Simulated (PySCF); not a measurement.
PySCF input (M06-L/def2-TZVPD):

```python
from pyscf import gto, scf, dft

mol = gto.M(
    atom='''
    Sb    0.28375404    0.11655380    0.10060683
    F    -0.91931721    0.71699329   -1.17294688
    F    -0.68862232   -1.37746481    0.60284152
    ''',
    basis='def2-tzvpd',
    ecp='def2-tzvp',
    charge=1,
    spin=0,
    verbose=4,
)

mf = dft.RKS(mol, xc='m06l').density_fit(auxbasis='def2-universal-jkfit')
mf.grids.level = 4
mf.conv_tol = 1e-9
mf.max_cycle = 100
mf.max_memory = 1500
mf.kernel()
if not mf.converged:
    mf = mf.newton()
    mf.kernel(mf.make_rdm1())
mf.analyze()
```

Output:

```
ECP def2-tzvp not found for  F
PySCF version 2.14.0

[INPUT] verbose = 4
[INPUT] num. atoms = 3
[INPUT] num. electrons = 40
[INPUT] charge = 1
[INPUT] spin (= nelec alpha-beta = 2S) = 0
[INPUT] symmetry False subgroup None
[INPUT] Mole.unit = angstrom
[INPUT] Symbol           X                Y                Z      unit          X                Y                Z       unit  Magmom
[INPUT]  1 Sb     0.283754040000   0.116553800000   0.100606830000 AA    0.536217422339   0.220254760777   0.190119354961 Bohr   0.0
[INPUT]  2 F     -0.919317210000   0.716993290000  -1.172946880000 AA   -1.737257748499   1.354920951251  -2.216548361863 Bohr   0.0
[INPUT]  3 F     -0.688622320000  -1.377464810000   0.602841520000 AA   -1.301307588063  -2.603031237126   1.139205369317 Bohr   0.0

nuclear repulsion = 133.849304503629
number of shells = 46
number of NR pGTOs = 207
number of NR cGTOs = 136
basis = def2-tzvpd
ecp = def2-tzvp

******** <class 'pyscf.df.df_jk.DFRKS'> ********
method = DFRKS
initial guess = minao
damping factor = 0
level_shift factor = 0
DIIS = <class 'pyscf.scf.diis.CDIIS'>
diis_start_cycle = 1
diis_space = 8
diis_damp = 0
SCF conv_tol = 1e-09
SCF conv_tol_grad = None
SCF max_cycles = 100
direct_scf = False
XC library pyscf.dft.libxc version 7.1.2
    S. Lehtola, C. Steigemann, M. J. T. Oliveira, and M. A. L. Marques,  SoftwareX 7, 1–5 (2018)
XC functionals = m06l
    Y. Zhao and D. G. Truhlar,  J. Chem. Phys. 125, 194101 (2006)
    Y. Zhao and D. G. Truhlar,  J. Chem. Phys. 125, 194101 (2006)
    Y. Zhao and D. G. Truhlar,  Theor. Chem. Acc. 120, 215 (2008)
radial grids:
    Treutler-Ahlrichs [JCP 102, 346 (1995); DOI:10.1063/1.469408] (M4) radial grids

becke partition: Becke, JCP 88, 2547 (1988); DOI:10.1063/1.454033
pruning grids: <function nwchem_prune>
grids dens level: 4
symmetrized grids: False
atomic radii adjust function: <function treutler_atomic_radii_adjust>
small_rho_cutoff = 0
Set gradient conv threshold to 3.16228e-05
Initial guess from minao.
tot grids = 89800
init E= -402.027359315399
  HOMO = -0.842346057427735  LUMO = -0.708317078998846  gap/eV = 3.64711
cycle= 1 E= -439.202661992847  delta_E= -37.2  |g|=  2.3  |ddm|= 15.5
  HOMO = -0.46143325651467  LUMO = -0.270281402705237  gap/eV = 5.20151
cycle= 2 E= -439.224186610909  delta_E= -0.0215  |g|= 2.35  |ddm|= 5.87
  HOMO = -0.531237076642522  LUMO = -0.398342910110323  gap/eV = 3.61623
cycle= 3 E= -439.819024130269  delta_E= -0.595  |g|= 0.743  |ddm|= 2.16
[...]
cycle= 11 E= -439.907459001939  delta_E= -2.53e-10  |g|= 5.82e-06  |ddm|= 4.59e-05
  HOMO = -0.587157832823504  LUMO = -0.420182915728606  gap/eV = 4.54362
Extra cycle  E= -439.907459001907  delta_E= 3.16e-11  |g|= 1.46e-05  |ddm|= 1.4e-05
converged SCF energy = -439.907459001907
**** SCF Summaries ****
Total Energy =                        -439.907459001906943
Nuclear Repulsion Energy =             133.849304503629185
One-electron Energy =                 -954.552706100721821
Two-electron Energy =                  380.795942595185693
Two-electron Coulomb Energy =          421.094999581991544
DFT Exchange-Correlation Energy =      -40.299056986805844
HOMO-LUMO gap [eV] =                     4.543618924726748
**** MO energy ****
MO #1   energy= -24.7404477464264  occ= 2
MO #2   energy= -24.7404148016984  occ= 2
MO #3   energy= -5.98402921678221  occ= 2
MO #4   energy= -4.23187445977984  occ= 2
MO #5   energy= -4.2222215216913   occ= 2
MO #6   energy= -4.21911549890286  occ= 2
MO #7   energy= -1.61383873868393  occ= 2
MO #8   energy= -1.61182018431989  occ= 2
MO #9   energy= -1.60710680105993  occ= 2
MO #10  energy= -1.60483721037399  occ= 2
MO #11  energy= -1.59721610829046  occ= 2
MO #12  energy= -1.4005964875242   occ= 2
MO #13  energy= -1.3756373987663   occ= 2
MO #14  energy= -0.806099224189378 occ= 2
MO #15  energy= -0.673153695607411 occ= 2
MO #16  energy= -0.641893247019375 occ= 2
MO #17  energy= -0.641235224711519 occ= 2
MO #18  energy= -0.617711054457962 occ= 2
MO #19  energy= -0.606660593492737 occ= 2
MO #20  energy= -0.587157832823504 occ= 2
MO #21  energy= -0.420182915728606 occ= 0
MO #22  energy= -0.310003891466931 occ= 0
MO #23  energy= -0.282759187412552 occ= 0
MO #24  energy= -0.145601934210415 occ= 0
MO #25  energy= -0.0951909418179033 occ= 0
MO #26  energy= -0.0902287745172002 occ= 0
MO #27  energy= -0.0865401428682889 occ= 0
MO #28  energy= -0.0739590418850362 occ= 0
MO #29  energy= -0.0733037006952903 occ= 0
MO #30  energy= -0.0666958201470202 occ= 0
MO #31  energy= -0.0626776056997539 occ= 0
MO #32  energy= -0.0560822517571188 occ= 0
MO #33  energy= 0.00203835966983305 occ= 0
MO #34  energy= 0.016782438470758  occ= 0
MO #35  energy= 0.0184426879918306 occ= 0
MO #36  energy= 0.0316743799979545 occ= 0
MO #37  energy= 0.0469173777757911 occ= 0
MO #38  energy= 0.0472092565598311 occ= 0
MO #39  energy= 0.0825062723732854 occ= 0
MO #40  energy= 0.0875458541768811 occ= 0
MO #41  energy= 0.10495646498242   occ= 0
MO #42  energy= 0.106834668122114  occ= 0
MO #43  energy= 0.118841148754118  occ= 0
MO #44  energy= 0.165734520775548  occ= 0
MO #45  energy= 0.206894088552123  occ= 0
MO #46  energy= 0.214126320180814  occ= 0
MO #47  energy= 0.233167781765388  occ= 0
MO #48  energy= 0.281631540448519  occ= 0
MO #49  energy= 0.309895026345121  occ= 0
MO #50  energy= 0.384280092021642  occ= 0
MO #51  energy= 0.385226594934521  occ= 0
MO #52  energy= 0.40049869483792   occ= 0
MO #53  energy= 0.429429378854512  occ= 0
MO #54  energy= 0.453441881702731  occ= 0
MO #55  energy= 0.473756040955827  occ= 0
MO #56  energy= 0.474200731512645  occ= 0
MO #57  energy= 0.4884509692162    occ= 0
MO #58  energy= 0.519185144152182  occ= 0
MO #59  energy= 0.51953705906538   occ= 0
MO #60  energy= 0.574218973835824  occ= 0
MO #61  energy= 0.580953520101424  occ= 0
MO #62  energy= 0.586943765695069  occ= 0
MO #63  energy= 0.607668296210008  occ= 0
MO #64  energy= 0.617907578389233  occ= 0
MO #65  energy= 0.76073736786703   occ= 0
MO #66  energy= 0.789624762496384  occ= 0
MO #67  energy= 0.8497446239656    occ= 0
MO #68  energy= 0.852372610161352  occ= 0
MO #69  energy= 0.871279921717253  occ= 0
MO #70  energy= 0.872530729626661  occ= 0
MO #71  energy= 0.913394673990547  occ= 0
MO #72  energy= 0.915721782879248  occ= 0
MO #73  energy= 0.946130496305321  occ= 0
MO #74  energy= 0.952240873223294  occ= 0
MO #75  energy= 1.02152163761523   occ= 0
MO #76  energy= 1.0277339019786    occ= 0
MO #77  energy= 1.04435756691753   occ= 0
MO #78  energy= 1.17143395641982   occ= 0
MO #79  energy= 1.32339311475957   occ= 0
MO #80  energy= 1.98700033007596   occ= 0
MO #81  energy= 2.01267539740929   occ= 0
MO #82  energy= 2.01673070986366   occ= 0
MO #83  energy= 2.04834324652347   occ= 0
MO #84  energy= 2.05125265012844   occ= 0
MO #85  energy= 2.052215483194     occ= 0
MO #86  energy= 2.06391189925801   occ= 0
MO #87  energy= 2.07675311875864   occ= 0
MO #88  energy= 2.08046959523403   occ= 0
MO #89  energy= 2.13194378447131   occ= 0
MO #90  energy= 2.14698687918007   occ= 0
MO #91  energy= 2.16134323647394   occ= 0
MO #92  energy= 2.26316700425447   occ= 0
MO #93  energy= 2.31542440752893   occ= 0
MO #94  energy= 2.36025145567453   occ= 0
MO #95  energy= 2.42663207922343   occ= 0
MO #96  energy= 2.59222324942498   occ= 0
MO #97  energy= 3.19010972922706   occ= 0
MO #98  energy= 3.19347887374184   occ= 0
MO #99  energy= 3.1986703515752    occ= 0
MO #100 energy= 3.27375019904474   occ= 0
MO #101 energy= 3.4057208163638    occ= 0
MO #102 energy= 3.65141335655194   occ= 0
MO #103 energy= 3.70434998730243   occ= 0
MO #104 energy= 3.97991129933651   occ= 0
MO #105 energy= 4.10928004391119   occ= 0
MO #106 energy= 6.75606613495076   occ= 0
MO #107 energy= 6.769391102991     occ= 0
[...]
```

It need not be the lowest isomer of its formula.
